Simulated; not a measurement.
Isolated molecules relaxed with PBE0-D4/def2-TZVP; ΔE leaves out vibrations. CBS: MP2 limit from def2 TZ/QZ plus the TZ coupled-cluster correction, frozen cores. DFT in def2-TZVPP. One conformer a species, not always the lowest.

`[SiH3]/C=C\CCl` + `C1[SiH2]N[SiH2]1` → `[SiH3]C1[SiH2]N[SiH2]1` + `C=CCCl`  (formal exchange of groups at the Si–C bond)

`[SiH3]/C=C\CCl`:

```xyz
12

Si    0.891   -0.671   -1.462
C     0.694   -0.713    0.390
C    -0.108    0.013    1.169
C    -1.029    1.082    0.711
Cl   -2.724    0.661    1.117
H     0.740   -2.051   -1.993
H    -0.105    0.211   -2.122
H     2.255   -0.190   -1.811
H     1.320   -1.445    0.901
H    -0.117   -0.160    2.244
H    -0.989    1.238   -0.365
H    -0.827    2.025    1.221
```

`C1[SiH2]N[SiH2]1`:

Z-matrix (Å, degrees):
```
Si
N 1 1.733
Si 1 2.572 2 42.1
C 1 1.885 2 89.1 3 -0.0
H 1 1.491 2 114.7 3 -117.7
H 1 1.491 2 114.7 3 117.7
H 2 1.004 1 132.1 3 -179.9
H 3 1.491 1 126.4 2 87.6
H 3 1.491 1 126.4 2 -87.6
H 4 1.090 1 115.1 2 -115.9
H 4 1.090 1 115.1 2 115.9
```

`[SiH3]C1[SiH2]N[SiH2]1`:

Z-matrix (Å, degrees):
```
Si
C 1 1.886
Si 1 2.562 2 47.2
N 1 1.730 2 89.4 3 2.4
H 1 1.490 2 114.5 3 -115.3
H 1 1.490 2 115.2 3 119.5
Si 2 1.859 1 115.8 3 -116.6
H 2 1.092 1 113.7 3 114.0
H 3 1.490 1 128.1 2 90.7
H 3 1.490 1 124.5 2 -92.8
H 4 1.004 1 132.2 2 176.9
H 7 1.489 2 111.5 1 168.7
H 7 1.488 2 109.4 1 49.0
H 7 1.489 2 111.5 1 -70.7
```

`C=CCCl`:

Z-matrix (Å, degrees):
```
C
C 1 1.483
Cl 1 1.795 2 111.0
H 1 1.089 2 111.7 3 -119.4
H 1 1.090 2 111.8 3 117.6
C 2 1.325 1 123.4 3 119.5
H 2 1.087 1 116.1 3 -60.9
H 6 1.083 2 121.5 1 178.8
H 6 1.085 2 121.4 1 -1.1
```

```tsv
level	ΔE (kcal/mol)
PBE-D4	-4.7
r2SCAN-D4	-5.2
```

**Question.** What does CCSD(T)/CBS give? (Best estimate.)

**Answer.** The calculation gave: -5.9 kcal/mol. The listed levels differ from it by 1.2, 0.7 kcal/mol.

Largest T1 diagnostic among the species: 0.011.

From PBE to PBE0 (25 % exact exchange), in def2-TZVPP and without D4, ΔE moves by −0.8 kcal/mol. The D4 term adds −1.2 kcal/mol with B3LYP and −0.7 kcal/mol with PBE0; it sums over pairs of atoms, weighted by their polarisabilities, and B3LYP, whose exchange is more repulsive, gets the larger term.

B3LYP here is the variant with VWN-RPA as its local correlation; programs differ in this.

CCSD(T)/CBS has its own doubt, a few kJ/mol and more with outer-core shells, so smaller differences from it don't rank the levels.

Wall-clock times of runs on species here (9 to 14 atoms): PBE-D4/def2-TZVPP single point (4 runs), 1.6 to 4.4 s each; PBE0-D4/def2-TZVPP single point (4 runs), 1.6 to 6 s each; r2SCAN-D4/def2-TZVPP single point (4 runs), 3.2 to 9 s each; PBE0-D4/def2-TZVP relaxation (4 runs), 13 to 91 s each; PBE0-D4/def2-TZVP vibrational analysis (3 runs), 64 s to 3.6 min each; CCSD(T)/def2-TZVPP single point (4 runs), 39 s to 16 min each. They ran on 2 to 4 threads of Arm Neoverse V1 or Arm Neoverse V2. The hosts were shared with other jobs. The program was a development build.
